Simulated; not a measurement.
A nudged elastic band was laid between two geometries of H4NSSb (7 atoms, charge 0, multiplicity 1).

Computed with RKS PBE0-D4/def2-SVP.

```yaml
movable_images: 7
climbing_image: yes
spring: 5.0 eV/Å²
optimiser: quadratic models (default)
start_path: through a guess of the saddle point
force_threshold: 0.05 eV/Å
iteration_limit: 60
end_points: relaxed
```

First end point:

```xyz
7
Properties=species:S:1:pos:R:3
N -1.124 0.726 -0.701
Sb 0.526 0.839 0.496
S 1.313 -1.494 0.680
H -1.739 -0.060 -0.501
H -0.887 0.699 -1.691
H -0.423 0.601 1.904
H 2.333 -1.311 -0.187
```

Last end point:

```xyz
7
Properties=species:S:1:pos:R:3
N -0.947 0.605 -0.119
Sb 1.212 0.995 0.708
S 1.480 -1.430 0.672
H -0.937 -0.420 -0.118
H -1.122 0.931 -1.070
H -1.700 0.925 0.489
H 2.013 -1.606 -0.562
```

**Question.** Which bonds break or form, and what moves?

**Answer.** Bonds broken: Sb2–H6. Bonds formed: N1–H6.

**Question.** Give the energies along the band, and the barrier.

**Answer.** The run converged. The highest image is number 4 of 0 to 8, 180.6 kJ/mol above the first end and 174.0 kJ/mol above the last; the last end lies 6.5 kJ/mol above the first. A vibrational analysis at the climbing image gives one clearly imaginary mode, 1487i cm⁻¹: a first-order saddle point. The orbitals stay closed-shell, which can raise the energy where a bond breaks towards radicals; this wasn't checked here.

```json
{"image": "0", "path coordinate (Å)": "0.00", "energy (kJ/mol)": "0.0", "Sb2–H6 (Å)": "1.71", "N1–H6 (Å)": "2.70"}
{"image": "1", "path coordinate (Å)": "0.46", "energy (kJ/mol)": "3.0", "Sb2–H6 (Å)": "1.71", "N1–H6 (Å)": "2.70"}
{"image": "2", "path coordinate (Å)": "0.93", "energy (kJ/mol)": "27.1", "Sb2–H6 (Å)": "1.70", "N1–H6 (Å)": "2.42"}
{"image": "3", "path coordinate (Å)": "1.39", "energy (kJ/mol)": "106.9", "Sb2–H6 (Å)": "1.69", "N1–H6 (Å)": "1.97"}
{"image": "4", "path coordinate (Å)": "1.86", "energy (kJ/mol)": "180.6", "Sb2–H6 (Å)": "1.80", "N1–H6 (Å)": "1.49"}
{"image": "5", "path coordinate (Å)": "2.30", "energy (kJ/mol)": "85.4", "Sb2–H6 (Å)": "2.12", "N1–H6 (Å)": "1.09"}
{"image": "6", "path coordinate (Å)": "2.74", "energy (kJ/mol)": "20.5", "Sb2–H6 (Å)": "2.60", "N1–H6 (Å)": "1.02"}
{"image": "7", "path coordinate (Å)": "3.18", "energy (kJ/mol)": "7.8", "Sb2–H6 (Å)": "2.88", "N1–H6 (Å)": "1.02"}
{"image": "8", "path coordinate (Å)": "3.62", "energy (kJ/mol)": "6.5", "Sb2–H6 (Å)": "2.92", "N1–H6 (Å)": "1.02"}
```

**Question.** What is the geometry of the highest image?

**Answer.** 
```xyz
7
Properties=species:S:1:pos:R:3
N -1.121 0.586 -0.414
Sb 0.871 0.900 0.584
S 1.306 -1.487 0.813
H -1.172 -0.408 -0.640
H -1.285 1.151 -1.249
H -0.870 0.812 1.040
H 2.270 -1.554 -0.134
```

**Question.** What are the harmonic wavenumbers there?

**Answer.** 1487i, 131, 201, 312, 349, 418, 621, 681, 770, 940, 1466, 1737, 2695, 3484, 3630 cm⁻¹.

The run took 8.3 min on 1 thread of Arm Neoverse N1, with other jobs on the host, peak memory 0.16 GiB.
